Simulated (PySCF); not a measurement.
Isomers of C7H4FNO.

All values: CAM-B3LYP/def2-SVPD (PySCF) at GFN2-xTB geometries, gas phase, one conformer each. Core orbitals are frozen in the response; Δα² is half the sum of the squared differences of the principal polarisabilities.

(1) Rank by dipole moment, highest first.
A. `[CH:1]#[C:2][C:3](=[CH2:4])[c:5]1[cH:6][o:7][n:8][c:9]1[F:10]` with C2–C3–C5–C6 0°
B. `[CH3:1][C:2]#[C:3]/[C:4]([F:5])=[C:6](\[C:7]#[N:8])[CH:9]=[O:10]` with C4–C6–C9–O10 180°
C. `FC1=C2C=NOC2=CC=C1`
D. `Fc1ccc2ncoc2c1`
E. `N#C[C@@]12C=C[C@@H]1[C@H](F)C2=O`
F. `Fc1nc2ccccc2o1`

(2) Rank by mean static polarisability, lowest first.
A. `Fc1cccc2oncc12`
B. `F[C@@H]1C(=O)[C@@]2(C#N)[C@@H]1C=C2`
C. `[CH3:1][C:2]#[C:3]/[C:4]([F:5])=[C:6](\[C:7]#[N:8])[CH:9]=[O:10]` with C4–C6–C9–O10 180°
D. `[CH:1]#[C:2][C:3](=[CH2:4])[c:5]1[cH:6][o:7][n:8][c:9]1[F:10]` with C2–C3–C5–C6 0°

Results:

(1) B (6.57 D), E (4.14 D), A (3.42 D), C (2.69 D), F (2.54 D), D (0.87 D).

(2) B (11.70 Å³), A (12.72 Å³), D (13.21 Å³), C (14.78 Å³).

All values together:

```tsv
SMILES	μ (D)	HOMO (eV)	LUMO (eV)	α (Å³)	Δα (Å³)
Fc1ccc2ncoc2c1	0.87	-8.28	-0.13	12.69	9.00
Fc1cccc2oncc12	2.69	-8.59	-0.49	12.72	8.53
CC#C/C(F)=C(\C#N)C=O	6.57	-9.19	-2.11	14.78	13.14
C#CC(=C)c1conc1F	3.42	-8.52	-0.59	13.21	8.36
N#C[C@@]12C=C[C@@H]1[C@H](F)C2=O	4.14	-9.24	-0.90	11.70	3.10
Fc1nc2ccccc2o1	2.54	-8.40	0.10	12.65	8.83
```

Conformers: `[CH3:1][C:2]#[C:3]/[C:4]([F:5])=[C:6](\[C:7]#[N:8])[CH:9]=[O:10]` with C4–C6–C9–O10 180°; `[CH:1]#[C:2][C:3](=[CH2:4])[c:5]1[cH:6][o:7][n:8][c:9]1[F:10]` with C2–C3–C5–C6 0°.

Time and hardware: 6 timed runs behind this (TDDFT CAM-B3LYP/def2-SVPD; inputs of 14 atoms) took 1.7 to 1.9 min of wall time each (median 1.8 min), on one thread (processor not recorded).
